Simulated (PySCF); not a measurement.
Method: PBE-D3(BJ)/def2-TZVP // r2SCAN-D4/def2-SVP (PySCF). Isolated molecules, 0 K electronic values unless said otherwise. One relaxed conformer stands for a flexible species; it need not be the lowest. 

Reference species: [Cd(Cl)2] (neutral, multiplicity 1).

```json
{
 "coordination_number": "2",
 "mean_distance_from_the_central_atom_to_its_bonded_neighbours": "2.276 Å",
 "charge on the central atom (Mulliken)": "0.74 e"
}
```

Changed species: [Cd(Cl)(OCH3)] (Y = OCH3; the reference has Y = Cl).

**Question.** Give the shifts of the coordination number, mean distance from the central atom to its bonded neighbours and charge on the central atom (Mulliken).

**Answer.** the coordination number is nearly the same; the mean distance from the central atom to its bonded neighbours drops by 0.153 Å, to 2.123 Å; the charge on the central atom (Mulliken) stays essentially unchanged.
